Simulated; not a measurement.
The numbers below are computed, except where a source is named.
Pb IX, configuration [Xe] 4f14 5d6 (the NIST ground configuration). Code: a radial shooting solver on a logarithmic mesh with Libxc functionals. Model: non-relativistic Kohn-Sham, LDA (Slater exchange, Perdew-Wang correlation), spin-unpolarised, spherical densities, point nucleus; relativity is left out, which matters for an element this heavy.

Normalised radial functions P(r) = r R(r), r in bohr:

```
   r/bohr * 4s, o 4d (the largest magnitude, 1.76, reaches the edge; | marks zero, & curves that meet)
 0.001703                             o  *
  0.00229                             o  *
 0.003055                             o   *
 0.004107                             o    *
 0.005521                             o     *
 0.007364                             o      *
 0.009901                             o      *
  0.01321                             o     *
  0.01775                             |o  *
  0.02387                             * o
  0.03184                        *    |  o
   0.0428                   *         |     o
  0.05709                  *          |        o
  0.07676                        *    |            o
   0.1032                             |     *        o
   0.1376                             |            o  *
   0.1851                             | o         *
   0.2468                o       *    |
   0.3318     &                       |
   0.4461  * o                        |
    0.595            &                |
      0.8                      o*     |
    1.067                           o*|
    1.435                             &
    1.929                             &
    2.572                             &
    3.459                             &
    4.613                             &
    6.202                             &
```

4s: eigenvalue -821.41 eV, 3 radial nodes at r = 0.0235, 0.0886, 0.229 bohr, <r> = 0.427 bohr, 90 % of the charge inside 0.610 bohr. 4d: eigenvalue -529.57 eV, 1 radial node at r = 0.193 bohr, <r> = 0.433 bohr, 90 % of the charge inside 0.643 bohr.

The run behind this needed 0.13 s (wall time) on one thread (processor not recorded).
